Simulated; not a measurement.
The thulium ion Tm4+, 65 electrons, occupied as [Kr] 4d9 4f12 5s2 5p6 (not the ground configuration).

All-electron calculation, scalar-relativistic Kohn-Sham, BLYP, spin-polarised, spherical densities, finite nucleus; open shells are filled with parallel spins first (spin-orbit coupling, left out, can overturn this in heavy ions); Fermi nuclear charge, rms radius 5.2256 fm. Program: a radial shooting solver on a logarithmic mesh with Libxc functionals.

Energy parts (eV):
part                      energy
total                 -368914.57
kinetic                400939.57
electron-nucleus      -903023.10
Hartree                140892.48
exchange-correlation    -7723.53

Orbitals (lengths in bohr, moments of r in powers of bohr; r(max) is where P^2 peaks):
| orbital | occ. | eigenvalue (eV) | r(max) | <r> |
|---|---|---|---|---|
| 1s up | 1 | -59343.92 | 0.01261 | 0.02001 |
| 1s down | 1 | -59343.90 | 0.01261 | 0.02001 |
| 2s up | 1 | -10064.79 | 0.07189 | 0.08488 |
| 2s down | 1 | -10064.12 | 0.07189 | 0.08488 |
| 2p up | 3 | -8895.601 | 0.05854 | 0.07540 |
| 2p down | 3 | -8895.066 | 0.05854 | 0.07540 |
| 3s up | 1 | -2308.109 | 0.2032 | 0.2210 |
| 3s down | 1 | -2306.831 | 0.2032 | 0.2209 |
| 3p up | 3 | -1954.004 | 0.2001 | 0.2203 |
| 3p down | 3 | -1952.693 | 0.2001 | 0.2202 |
| 3d up | 5 | -1516.650 | 0.1632 | 0.1998 |
| 3d down | 5 | -1515.379 | 0.1631 | 0.1997 |
| 4s up | 1 | -502.0848 | 0.4638 | 0.4965 |
| 4s down | 1 | -498.6613 | 0.4638 | 0.4967 |
| 4p up | 3 | -385.2772 | 0.4848 | 0.5262 |
| 4p down | 3 | -381.9395 | 0.4848 | 0.5266 |
| 4d up | 5 | -230.0224 | 0.4993 | 0.5663 |
| 4d down | 4 | -226.8106 | 0.4995 | 0.5674 |
| 4f up | 7 | -58.8462 | 0.4865 | 0.7016 |
| 4f down | 5 | -56.1451 | 0.4877 | 0.7125 |
| 5s up | 1 | -102.0488 | 1.065 | 1.177 |
| 5s down | 1 | -100.9979 | 1.070 | 1.183 |
| 5p up | 3 | -72.9485 | 1.201 | 1.356 |
| 5p down | 3 | -72.2133 | 1.208 | 1.365 |

The highest occupied level is 4f down at -56.145 eV. The electron density at the nucleus is 1.003e+06 e/bohr^3 (large components only). Spin moment in Bohr magnetons: 3. Summed over all electrons, <r^2> = 30.02 bohr^2, which gives a Langevin (diamagnetic) susceptibility term of -23.8 x 10^-6 cm^3/mol.

The run behind this took 0.21 s on one thread (processor not recorded).
